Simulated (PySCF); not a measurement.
**Two-component Hartree-Fock for Hs⁷³⁺ (hassium, charge +73)**

Start: [Ar] 3d10 4s2 4p5; 4p1/2 filled at m_j = -1/2, +1/2; 4p3/2 filled at m_j = -1/2, +1/2, +3/2. Calculated with PySCF 2.14 in an uncontracted even-tempered set (15 s from 16 bohr⁻², ratio 2.8; 14 p from 20 bohr⁻², ratio 2.8; 9 d from 36 bohr⁻², ratio 2.8; 4 f from 85 bohr⁻², ratio 3): generalised Hartree-Fock with the X2C-1e Hamiltonian and a Gaussian nucleus; spin-orbit coupling (SO) screened by Boettger's factors.

```tsv
spinor shell	electrons	ε, screened SO (eV)	weight of nominal j (screened SO)	rms radius, screened SO (bohr)
1s1/2	2	-179101.2	1.000	0.0116
2s1/2	2	-39920.9	1.000	0.0475
2p1/2	2	-38885.3	1.000	0.0390
2p3/2	4	-30057.7	1.000	0.0508
3s1/2	2	-14085.0	1.000	0.121
3p1/2	2	-13626.0	1.000	0.114
3p3/2	4	-11407.2	1.000	0.136
3d3/2	4	-10743.5	1.000	0.116
3d5/2	6	-10339.4	1.000	0.121
4s1/2	2	-6725.3	1.000	0.254
4p1/2	2	-6528.4	1.000	0.245
4p3/2	3	-5776.6	1.000	0.272
```

| quantity | screened SO |
| --- | --- |
| E (hartree) | -37800.94868 |
| M_J | 3/2 |
| ⟨J²⟩ | 3.750 |
| ⟨L²⟩ | 2.407 |
| ⟨S²⟩ | 1.158 |

Each row is a mean over spinors that exchange with the open shell spreads, by up to 20.491 eV (4s1/2).

Breit and QED terms are absent; they matter most for the inner s and p1/2 levels.

Densities and radii are taken from the X2C orbitals without a picture-change correction, which distorts them close to the nucleus.

The PySCF run behind this needed 11 s of wall time on one thread of Arm Neoverse V1. The host was shared with other jobs, which can slow a run. Work shared with other runs, such as the integrals, isn't counted.
